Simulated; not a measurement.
Reaction: KOH (SMILES [OH][K]) → KOH+ (parent SMILES [OH][K], doublet) + e-
Each species at its own B3LYP-D3(BJ)/def2-TZVP minimum.

Wanted: adiabatic ionisation energy (electronic), in eV. UHF or UKS for unpaired electrons; spin-orbit terms are left out. Cores are frozen in correlated methods (noble-gas shells, and filled d and f shells in the p block). No relativity. CBS(X,Y): correlation extrapolated as X^-3, Hartree-Fock from the larger set. A bracket is a step between two methods taken in the basis named. Double hybrids freeze cores in their MP2 part. The spin of HKO+ (parent SMILES [OH][K], doublet) was assumed, and the state is the lowest solution found for it.

CCSD(T)/CBS(def2-TZVPP,def2-QZVPP) + [CCSDT(Q) - CCSD(T)]/def2-QZVPP + [CCSDTQ - CCSDT(Q)]/def2-SVP gives 7.21 eV.

### Question
How far off this value is PBE/def2-TZVPD, in which direction, and how far these levels: r2SCAN/def2-TZVPD, B3LYP/def2-TZVPD, PBE0/def2-TZVPD, wB97M-V/def2-TZVPD, B2PLYP/def2-TZVPD, CCSD(T)/CBS(def2-TZVPP,def2-QZVPP)?

### Answer
PBE gives 7.46 eV, 0.25 eV above it. Differences of the others: r2SCAN/def2-TZVPD -0.04; B3LYP/def2-TZVPD 0.15; PBE0/def2-TZVPD -0.05; wB97M-V/def2-TZVPD 0.05; B2PLYP/def2-TZVPD 0.03; CCSD(T)/CBS(def2-TZVPP,def2-QZVPP) 0.00 eV.
